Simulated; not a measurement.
The numbers below are computed, except where a source is named.
Cm III, configuration [Rn] 5f8.

Code: a radial shooting solver on a logarithmic mesh with Libxc functionals. Model: scalar-relativistic Kohn-Sham, LDA (Slater exchange, Perdew-Wang correlation), spin-polarised, spherical densities, point nucleus; open shells are filled with parallel spins first (spin-orbit coupling, left out, can overturn this in heavy ions).

Energy parts (eV):
| part | energy |
|---|---|
| total | -849266.59 |
| kinetic | 1019971.65 |
| electron-nucleus | -2168717.81 |
| Hartree | 312950.27 |
| exchange-correlation | -13470.70 |

Orbitals (lengths in bohr, moments of r in powers of bohr; r(max) is where P^2 peaks):
\begin{tabular}{lrrrr}
orbital & occ. & eigenvalue (eV) & <r^4> & r(max) \\ \hline
1s down & 1 & -128900.2 & 1.550e-07 & 0.007493 \\
1s up & 1 & -128900.2 & 1.550e-07 & 0.007493 \\
2s up & 1 & -24512.00 & 0.00002079 & 0.04514 \\
2s down & 1 & -24511.96 & 0.00002079 & 0.04514 \\
2p up & 3 & -20028.76 & 0.00001986 & 0.03910 \\
2p down & 3 & -20028.73 & 0.00001986 & 0.03910 \\
3s up & 1 & -6282.119 & 0.0007324 & 0.1282 \\
3s down & 1 & -6281.466 & 0.0007323 & 0.1282 \\
3p up & 3 & -5051.585 & 0.0009056 & 0.1321 \\
3p down & 3 & -5050.905 & 0.0009055 & 0.1321 \\
3d up & 5 & -4058.590 & 0.0007029 & 0.1082 \\
3d down & 5 & -4058.039 & 0.0007028 & 0.1082 \\
4s up & 1 & -1648.712 & 0.01449 & 0.2847 \\
4s down & 1 & -1648.226 & 0.01449 & 0.2847 \\
4p up & 3 & -1247.791 & 0.02063 & 0.3067 \\
4p down & 3 & -1247.341 & 0.02062 & 0.3067 \\
4d up & 5 & -870.5398 & 0.02558 & 0.3093 \\
4d down & 5 & -870.0449 & 0.02554 & 0.3093 \\
4f up & 7 & -479.2385 & 0.02747 & 0.2660 \\
4f down & 7 & -478.5471 & 0.02737 & 0.2661 \\
5s up & 1 & -383.8819 & 0.2469 & 0.5847 \\
5s down & 1 & -381.7373 & 0.2450 & 0.5840 \\
5p up & 3 & -257.2096 & 0.4152 & 0.6527 \\
5p down & 3 & -254.5205 & 0.4117 & 0.6516 \\
5d up & 5 & -131.2776 & 0.8276 & 0.7328 \\
5d down & 5 & -128.1236 & 0.8234 & 0.7309 \\
6s up & 1 & -68.0475 & 5.981 & 1.234 \\
6s down & 1 & -65.0634 & 6.227 & 1.238 \\
6p up & 3 & -38.3049 & 15.47 & 1.493 \\
6p down & 3 & -36.0827 & 16.78 & 1.507 \\
5f up & 7 & -18.2427 & 8.351 & 0.9278 \\
5f down & 1 & -15.2117 & 10.99 & 0.9276 \\
\end{tabular}

The highest occupied level is 5f down at -15.212 eV. The density falls to 0.001 e/bohr^3 at r = 3.64 bohr. Spin moment in Bohr magnetons: 6.

Time and hardware: the calculation behind this took 0.41 s of wall time on one thread (processor not recorded).
